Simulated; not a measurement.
A set of 12 reactions (ligand exchange), with CCSD(T)/CBS values in kJ/mol:

```json
{"reaction": "`F[SiH]([SiH3])[SiH2]Cl` + `O[SiH2][SiH3]` → `[SiH3]O[SiH2][SiH3]` + `F[SiH2][SiH2]Cl`", "ΔE": "-105.0"}
{"reaction": "`NB(F)[SeH]` + HCl → `FB(Cl)[SeH]` + NH₃", "ΔE": "27.9"}
{"reaction": "`FC1(F)C[SiH]1[SiH3]` + `[SH][SnH3]` → `[SiH3][S][SnH3]` + `FC1(F)C[SiH2]1`", "ΔE": "-52.8"}
{"reaction": "`[OH][Mg][O][SiH3]` + H₂S → `[SiH3][O][Mg][SH]` + H₂O", "ΔE": "-15.8"}
{"reaction": "`N[Si@H](O)O[Si@@H](N)O` + HBr → `N[SiH](O)Br` + `N[SiH](O)O`", "ΔE": "31.5"}
{"reaction": "`[SiH3][NH][GaH][SiH3]` + H₂S → `[SiH3][GaH][SH]` + `N[SiH3]`", "ΔE": "-37.0"}
{"reaction": "`NB(F)[SeH]` + H–F → `FB(F)[SeH]` + NH₃", "ΔE": "-27.5"}
{"reaction": "`O=CSB[SiH3]` + `CCS` → `CCS[SiH3]` + `BSC=O`", "ΔE": "-72.6"}
{"reaction": "`C[N](C)[MgH]` + HCl → `[MgH][Cl]` + `CNC`", "ΔE": "-157.7"}
{"reaction": "`NC(N)(O)[SiH3]` + `B/C=C/O` → `B/C=C/O[SiH3]` + `NC(N)O`", "ΔE": "-103.9"}
{"reaction": "`[SiH3][SiH2][GeH3]` + `OC(O)=[Se]` → `OC(=[Se])O[SiH3]` + `[SiH3][GeH3]`", "ΔE": "-77.0"}
{"reaction": "`[OH][Mg][O][SiH3]` + `[SiH3]N[SiH3]` → `[SiH3][O][Mg][N]([SiH3])[SiH3]` + H₂O", "ΔE": "15.3"}
```

Gas-phase electronic energies from the program, PBE0-D4/def2-TZVP geometries. CBS: MP2 limit from def2 TZ/QZ plus the TZ coupled-cluster correction, frozen cores. This one scheme is used for every species. Double bonds are as drawn, so ΔE can hold a change between cis and trans. Functionals use def2-TZVPP. B3LYP here is the variant with VWN-RPA as its local correlation; programs differ in this. def2 core potentials past Kr. For Br, Ga, Ge, Mg, Se, Sn outer-core shells are correlated without core-valence functions, which leaves a few kJ/mol of doubt a bond. Scalar relativity is left out up to krypton. Each species was taken in one conformer, which may not be the lowest.

(1) Give the mean, mean absolute and largest difference (level minus CCSD(T)/CBS, kJ/mol) for: PBE0-D4, B3LYP-D4, ωB97X-V, r2SCAN, PBE0, HF/def2-TZVPP, MP2/def2-TZVPP, SCS-MP2/def2-TZVPP, CCSD/def2-TZVPP, CCSD(T)/def2-TZVPP, HF/def2-QZVPP, HF/CBS(def2), MP2/CBS(def2), CCSD/CBS(def2). (An estimate is asked.)

The largest T1 diagnostic in the set is 0.018, for `BSC=O` (customary mark 0.02).

CCSD(T)/CBS is a level of theory with its own doubt, and the functionals carry their triple-zeta basis error, so these figures describe this set and don't rank the functionals.

## Answers

(1) Computed: 
| level | mean | mean absolute | largest |
| --- | --- | --- | --- |
| PBE0-D4 | 3.5 | 8.3 | 19.5 |
| B3LYP-D4 | 2.1 | 3.8 | 11.8 |
| ωB97X-V | 1.5 | 4.3 | 13.6 |
| r2SCAN | 1.4 | 6.4 | 10.5 |
| PBE0 | 2.8 | 9.5 | 20.2 |
| HF/def2-TZVPP | -8.8 | 15.1 | -32.9 |
| MP2/def2-TZVPP | -1.7 | 3.7 | -7.6 |
| SCS-MP2/def2-TZVPP | -1.9 | 5.5 | -13.3 |
| CCSD/def2-TZVPP | 0.9 | 3.7 | 6.8 |
| CCSD(T)/def2-TZVPP | 1.6 | 2.5 | 5.7 |
| HF/def2-QZVPP | -9.1 | 15.9 | -32.8 |
| HF/CBS(def2) | -9.2 | 16.0 | -32.9 |
| MP2/CBS(def2) | -3.3 | 4.7 | -10.0 |
| CCSD/CBS(def2) | -0.7 | 2.3 | -5.2 |

Wall-clock times of runs on species here (2 to 15 atoms): PBE0-D4/def2-TZVPP single point (42 runs), 0.15 to 8 s each on 2 to 4 threads, plus one NVIDIA H100 GPU for 3 of the runs; B3LYP-D4/def2-TZVPP single point (42 runs), 0.25 to 12 s each on 2 to 4 threads, plus one NVIDIA H100 GPU for 3 of the runs; CCSD(T)/def2-QZVPP single point (14 runs), 0.75 to 49 s each on 2 to 4 threads, plus one NVIDIA H100 GPU for 6 of the runs; MP2/def2-QZVPP single point (28 runs), 4.1 to 32 s each on 2 to 4 threads, plus one NVIDIA H100 GPU for 3 of the runs; CCSD(T)/def2-TZVPP single point (42 runs), 0.25 s to 4.5 min each on 2 to 4 threads, plus one NVIDIA H100 GPU for 10 of the runs; PBE0-D4/def2-TZVP vibrational analysis (32 runs), 0.8 s to 6.6 min each on 2 to 4 threads, plus one NVIDIA H100 GPU for one of the runs. They ran on various AMD EPYC, Arm Neoverse and Intel Xeon processors (where recorded). Some hosts and some GPUs were shared, and the program was a development build.
